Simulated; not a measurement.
Problem. The mean radii <r> (bohr) of the occupied orbitals of an atom or ion are listed with their occupations. Method: scalar-relativistic Kohn-Sham, r2SCAN, spin-polarised, spherical densities, finite nucleus; meta-GGA in the generalised Kohn-Sham scheme; Fermi nuclear charge, rms radius of each element as measured or else 0.836 A^(1/3) + 0.57 fm; computed with a radial shooting solver on a logarithmic mesh with Libxc functionals.

| orbital | occ. | <r> |
|---|---|---|
| 1s down | 1 | 0.01480 |
| 1s up | 1 | 0.01480 |
| 2s up | 1 | 0.06221 |
| 2s down | 1 | 0.06221 |
| 2p up | 3 | 0.05719 |
| 2p down | 3 | 0.05719 |
| 3s up | 1 | 0.1603 |
| 3s down | 1 | 0.1603 |
| 3p up | 3 | 0.1634 |
| 3p down | 3 | 0.1634 |
| 3d up | 5 | 0.1484 |
| 3d down | 5 | 0.1484 |
| 4s up | 1 | 0.3498 |
| 4s down | 1 | 0.3499 |
| 4p up | 3 | 0.3742 |
| 4p down | 3 | 0.3743 |
| 4d up | 5 | 0.3904 |
| 4d down | 5 | 0.3903 |
| 4f up | 7 | 0.3952 |
| 4f down | 7 | 0.3946 |
| 5s up | 1 | 0.7411 |
| 5s down | 1 | 0.7387 |
| 5p up | 3 | 0.8236 |
| 5p down | 3 | 0.8216 |
| 5d up | 5 | 0.9482 |
| 5d down | 2 | 0.9487 |

Name the element and its charge. Open shells, if any, are filled with parallel spins first.

Solution. Z = 87, francium, charge +12: Fr12+ in [Xe] 4f14 5d7. The 1s radius gives Z: for a bare nucleus <r> = (2 gamma + 1)/(2Z) with gamma = sqrt(1 - (Z/c)^2), 0.01463 bohr for Z = 87, and screening makes it slightly larger (0.01480 here). The occupations add up to 75, and the charge is Z minus that.

The calculation behind this took 0.19 s of wall time on one thread (processor not recorded).
